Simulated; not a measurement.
Values are calculated unless marked as measured or tabulated.
Ionisation ladder of thorium, from Th LXVII to Th LXXXVIII. Each ion is in the ground configuration listed by NIST, and IE = E(next ion) - E(this ion). Level of theory: scalar-relativistic Kohn-Sham, PBE, spin-polarised, spherical densities, finite nucleus; open shells are filled with parallel spins first (spin-orbit coupling, left out, can overturn this in heavy ions); Fermi nuclear charge, rms radius 5.7848 fm (a radial shooting solver on a logarithmic mesh with Libxc functionals).

| species | configuration | IE, Delta-SCF (eV) | -e(HOMO) (eV) | HOMO | IE, NIST (eV) | kind | error (eV) |
|---|---|---|---|---|---|---|---|
| Th LXVII | [Ar] 3d6 | 7707.7 | 7629.0 | 3d down | 7650 | theory | +57.7 |
| Th LXVIII | [Ar] 3d5 | 7922.6 | 7841.1 | 3d up | 7810 | theory | +112.6 |
| Th LXIX | [Ar] 3d4 | 8095.1 | 8013.1 | 3d up | 8180 | theory | -84.9 |
| Th LXX | [Ar] 3d3 | 8268.4 | 8186.1 | 3d up | 8350 | theory | -81.6 |
| Th LXXI | [Ar] 3d2 | 8442.4 | 8359.8 | 3d up | 8550 | theory | -107.6 |
| Th LXXII | [Ar] 3d1 | 8616.8 | 8534.0 | 3d up | 8720 | theory | -103.2 |
| Th LXXIII | [Ar] | 9470.1 | 9399.4 | 3p | 9220 | theory | +250.1 |
| Th LXXIV | [Ne] 3s2 3p5 | 9623.9 | 9553.7 | 3p down | 9370 | theory | +253.9 |
| Th LXXV | [Ne] 3s2 3p4 | 9775.1 | 9706.2 | 3p down | 9540 | theory | +235.1 |
| Th LXXVI | [Ne] 3s2 3p3 | 9974.9 | 9901.8 | 3p up | 9690 | theory | +284.9 |
| Th LXXVII | [Ne] 3s2 3p2 | 10131.6 | 10059.0 | 3p up | 10790 | theory | -658.4 |
| Th LXXVIII | [Ne] 3s2 3p1 | 10285.6 | 10214.3 | 3p up | 10970 | theory | -684.4 |
| Th LXXIX | [Ne] 3s2 | 11382.7 | 11313.6 | 3s | 11340 | theory | +42.7 |
| Th LXXX | [Ne] 3s1 | 11555.9 | 11485.8 | 3s up | 11510 | theory | +45.9 |
| Th LXXXI | [Ne] | 25012 | 24816 | 2p | 24060 | theory | +952.0 |
| Th LXXXII | [He] 2s2 2p5 | 25430 | 25236 | 2p down | 24480 | theory | +950.5 |
| Th LXXXIII | [He] 2s2 2p4 | 25841 | 25650 | 2p down | 24940 | theory | +901.4 |
| Th LXXXIV | [He] 2s2 2p3 | 26394 | 26190 | 2p up | 25360 | theory | +1034.5 |
| Th LXXXV | [He] 2s2 2p2 | 26823 | 26620 | 2p up | 29410 | theory | -2586.7 |
| Th LXXXVI | [He] 2s2 2p1 | 27244 | 27046 | 2p up | 29970 | theory | -2725.6 |
| Th LXXXVII | [He] 2s2 | 30775 | 30609 | 2s | 30680 | theory | +94.6 |
| Th LXXXVIII | [He] 2s1 | 31213 | 31043 | 2s up | 31123 | theory | +90.4 |

Reference values: NIST Atomic Spectra Database (exp. = measured, semi-emp. = semi-empirical, theory = theoretical value adopted there). Errors are taken from the NIST values before rounding. The ionisation energy per charge of the ion left behind rises most, in proportion, at Th LXXXI ([Ne]), from 144.45 to 308.79 eV. Open shells are spherical and high-spin; term and fine-structure splittings are not resolved. Spin-orbit splitting is averaged out at the scalar-relativistic level.

Cost: 23 timed runs behind this needed 0.04 to 0.14 s of wall time each (median 0.11 s), on one thread (processor not recorded).
